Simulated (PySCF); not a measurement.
Assignment exercise: C2H12Si4

Molfile (atoms numbered from 1):
```
C2H12Si4
     RDKit          3D

 18 18  0  0  0  0  0  0  0  0999 V2000
    2.8046   -0.0832   -0.3117 C   0  0  0  0  0  0  0  0  0  0  0  0
    1.4061   -0.3441    0.2374 C   0  0  1  0  0  0  0  0  0  0  0  0
    0.4279    1.2647    0.7040 Si  0  0  0  0  0  4  0  0  0  0  0  0
   -1.3468    0.4742   -0.6250 Si  0  0  2  0  0  4  0  0  0  0  0  0
   -3.4298    0.0299    0.2755 Si  0  0  0  0  0  4  0  0  0  0  0  0
    0.2213   -1.2380   -1.0117 Si  0  0  0  0  0  4  0  0  0  0  0  0
    3.3021   -1.0152   -0.5788 H   0  0  0  0  0  0  0  0  0  0  0  0
    2.7566    0.5390   -1.2039 H   0  0  0  0  0  0  0  0  0  0  0  0
    3.4249    0.4300    0.4227 H   0  0  0  0  0  0  0  0  0  0  0  0
    1.5248   -0.9670    1.1305 H   0  0  0  0  0  0  0  0  0  0  0  0
    1.1919    2.4563    0.3130 H   0  0  0  0  0  0  0  0  0  0  0  0
    0.2559    1.3894    2.1586 H   0  0  0  0  0  0  0  0  0  0  0  0
   -1.5633    1.3162   -1.8257 H   0  0  0  0  0  0  0  0  0  0  0  0
   -4.3132   -0.6873   -0.6469 H   0  0  0  0  0  0  0  0  0  0  0  0
   -3.3148   -0.8006    1.4767 H   0  0  0  0  0  0  0  0  0  0  0  0
   -4.1552    1.2399    0.6697 H   0  0  0  0  0  0  0  0  0  0  0  0
    0.8750   -1.3852   -2.3185 H   0  0  0  0  0  0  0  0  0  0  0  0
   -0.0767   -2.6127   -0.5845 H   0  0  0  0  0  0  0  0  0  0  0  0
  1  2  1  0
  2  3  1  0
  3  4  1  0
  4  5  1  0
  4  6  1  0
  6  2  1  0
  1  7  1  0
  1  8  1  0
  1  9  1  0
  2 10  1  1
  3 11  1  0
  3 12  1  0
  4 13  1  6
  5 14  1  0
  5 15  1  0
  5 16  1  0
  6 17  1  0
  6 18  1  0
M  END
```

- shieldings: GIAO PBE0/pcSseg-1
- geometry from GFN2-xTB
- program: PySCF
- non-relativistic Hamiltonian, isolated molecule, averaged over atoms made equivalent by symmetry, fast rotation or ring inversion, one computed conformer

Scale: 13C (σ = 186.93 ppm) and 1H (σ = 31.72 ppm) vs TMS (reference shieldings calculated alike).

**Question.** Assign these signals to the numbered atoms. 13C{1H} NMR (computed): δ 21.8, 11.2.

**Answer.** 
| δ (ppm) | atoms | environment | reason |
| --- | --- | --- | --- |
| 21.8 | C1 | methyl carbon | saturated and bonded to C and H only |
| 11.2 | C2 | sp3 CH bonded to 2 Si | an electropositive neighbour leaves it electron-rich and shielded |

**Question.** Assign these signals to the numbered atoms. 1H NMR (400 MHz, computed): δ 4.67 (m, 2H), 4.43 (m, 2H), 4.31 (m, 1H), 3.63 (d, 3H), 1.68 (m, 1H), 1.40 (d, 3H).

**Answer.** 
4.67 → H12/H18, hydrogen on a silicon bonded to C, Si, in a 4-membered ring
4.43 → H11/H17, hydrogen on a silicon bonded to C, Si, in a 4-membered ring
4.31 → H13, hydrogen on a silicon bonded to 3 Si, in a 4-membered ring
3.63 → H14/H15/H16, hydrogen on a silicon bonded to Si
1.68 → H10, hydrogen on an sp3 CH bonded to 2 Si
1.40 → H7/H8/H9, hydrogen on a methyl carbon

H11/H17 and H13 lie closer than the usual error of such a calculation, so a measured spectrum could show them in the other order.

Shifts are as computed. Against solution values, carbons near 30 ppm lie about +3 ppm off and those near 130 ppm about +5 ppm. Of 1211 compounds with measured shifts, 218 miss one by over three times the rms of a fit or turn the order of signals round; such compounds aren't used in these exercises. Multiplicities follow the n + 1 count of equivalent neighbours, as no J values were calculated; m marks all less simple cases, F and P coupling included.

Time and hardware: the PBE0/pcSseg-1 NMR shielding run behind this (18 atoms in its input) took 72 s (wall time) on one thread of Intel Xeon at 2.7 GHz, with a peak memory of 0.85 GiB. The host was shared with other jobs.
